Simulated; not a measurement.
A set of 12 reactions (redistribution), with CCSD(T)/CBS values in kJ/mol:

```csv
reaction,ΔE
`OBO` + `B[Si](C)(N)F` → `C[Si](N)(F)BO` + `BO`,-2.3
`[BH2][InH][F]` + `N=C(O)[SiH2][SeH]` → `[F][InH][SeH]` + `B[SiH2]C(=N)O`,-36.9
`O[SiH](O)F` + `[NH2][Ge]([F])([F])[F]` → `N[SiH](O)F` + `[OH][Ge]([F])([F])[F]`,36.8
`[CH3][Al]([SH])[Br]` + `[SiH]Cl` → `[SH][Al]([Cl])[Br]` + `C[SiH]`,-17.7
`CB([SeH])[SeH]` + `N=C([SiH3])[SeH]` → `[SeH]B([SeH])[SeH]` + `CC(=N)[SiH3]`,-48.1
`N[SiH](Cl)O[SiH3]` + `C=N[SiH2]Br` → `C=N[SiH](N)Cl` + `[SiH3]O[SiH2]Br`,-0.7
`[BH2][GaH][CH2]CF` + `CBOCC` → `[BH2][GaH][O]CC` + `CBCCF`,75.4
`[SeH][SiH]1BC1` + `C[SiH]([SiH3])I` → `C[SiH]([SiH3])[SeH]` + `I[SiH]1BC1`,6.2
`O[SiH2]I` + `[GeH3][TeH]` → `O[SiH2][TeH]` + `[GeH3][I]`,11.9
`FB1[SiH2][SiH2]1` + `[NH2][Ga]([NH2])[SH]` → `SB1[SiH2][SiH2]1` + `[NH2][Ga]([NH2])[F]`,8.9
`[BH2][InH][F]` + `O[Si]([SiH3])(Cl)Cl` → `B[Si](O)([SiH3])Cl` + `[F][InH][Cl]`,19.4
`C[SiH2][SiH2]Cl` + `C#C[Si](Cl)(Cl)Cl` → `C#C[SiH2][SiH2]C` + `Cl[Si](Cl)(Cl)Cl`,1.6
```

Computed with an electronic-structure code on PBE0-D4/def2-TZVP structures; ΔE is electronic, products minus reactants. CBS: MP2 limit from def2 TZ/QZ plus the TZ coupled-cluster correction, frozen cores. This one scheme is used for every species. DFT in def2-TZVPP. B3LYP here is the variant with VWN-RPA as its local correlation; programs differ in this. def2 core potentials past Kr. For Br, Ga, Ge, I, In, Se, Te outer-core shells are correlated without core-valence functions, which leaves a few kJ/mol of doubt a bond. Scalar relativity is left out up to krypton. One conformer a species, not always the lowest. Close contacts that the SMILES don't draw, and that count in the energies: Cl···B 2.33 Å in `B[Si](O)([SiH3])Cl`.

(1) Give the mean, mean absolute and largest difference (level minus CCSD(T)/CBS, kJ/mol) for: r2SCAN-D4, B3LYP-D4, ωB97M-V, B2PLYP, PBE, r2SCAN, PBE0, B3LYP, HF/def2-TZVPP, MP2/def2-TZVPP, CCSD(T)/def2-TZVPP, HF/def2-QZVPP, MP2/def2-QZVPP, MP2/CBS(def2). (An estimate is asked.)

The largest T1 diagnostic in the set is 0.018, for `SB1[SiH2][SiH2]1` (customary mark 0.02).

CCSD(T)/CBS is a level of theory with its own doubt, and the functionals carry their triple-zeta basis error, so these figures describe this set and don't rank the functionals.

Results:

(1) The calculation gave: 
```
             level  mean  mean absolute  largest
         r2SCAN-D4  -0.9            3.3    -12.8
          B3LYP-D4   0.4            2.1      7.8
           ωB97M-V   1.0            2.1      5.2
            B2PLYP   0.1            1.6      4.7
               PBE  -1.4            4.6    -20.8
            r2SCAN  -0.9            3.3    -12.8
              PBE0  -1.0            2.5    -12.2
             B3LYP   0.7            2.8      8.2
     HF/def2-TZVPP   1.3            6.3     17.6
    MP2/def2-TZVPP  -0.2            2.3    -10.1
CCSD(T)/def2-TZVPP  -0.1            1.1     -2.4
     HF/def2-QZVPP   1.1            6.2     17.7
    MP2/def2-QZVPP  -0.2            2.0     -9.5
     MP2/CBS(def2)  -0.1            1.9     -8.3
```

Wall times of runs on species here (3 to 14 atoms): PBE0-D4/def2-TZVPP single point (47 runs), 0.65 to 14 s each on 2 to 4 threads, plus one NVIDIA H100 GPU for 3 of the runs; r2SCAN-D4/def2-TZVPP single point (47 runs), 1.5 to 20 s each on 2 to 4 threads, plus one NVIDIA H100 GPU for 3 of the runs; wB97M-V/def2-TZVPP single point (47 runs), 2.7 to 27 s each on 2 to 4 threads, plus one NVIDIA H100 GPU for 3 of the runs; MP2/def2-QZVPP single point (39 runs), 2.6 to 46 s each on 2 to 4 threads, plus one NVIDIA H100 GPU for 5 of the runs; PBE0-D4/def2-TZVP relaxation (47 runs), 3.9 s to 2 min each on 2 to 4 threads, plus one NVIDIA H100 GPU for 5 of the runs; PBE0-D4/def2-TZVP vibrational analysis (33 runs), 11 s to 7.8 min each on 2 to 4 threads, plus one NVIDIA H100 GPU for 2 of the runs. They ran on various AMD EPYC, Arm Neoverse and Intel Xeon processors (where recorded). Some hosts and some GPUs were shared, and the program was a development build.
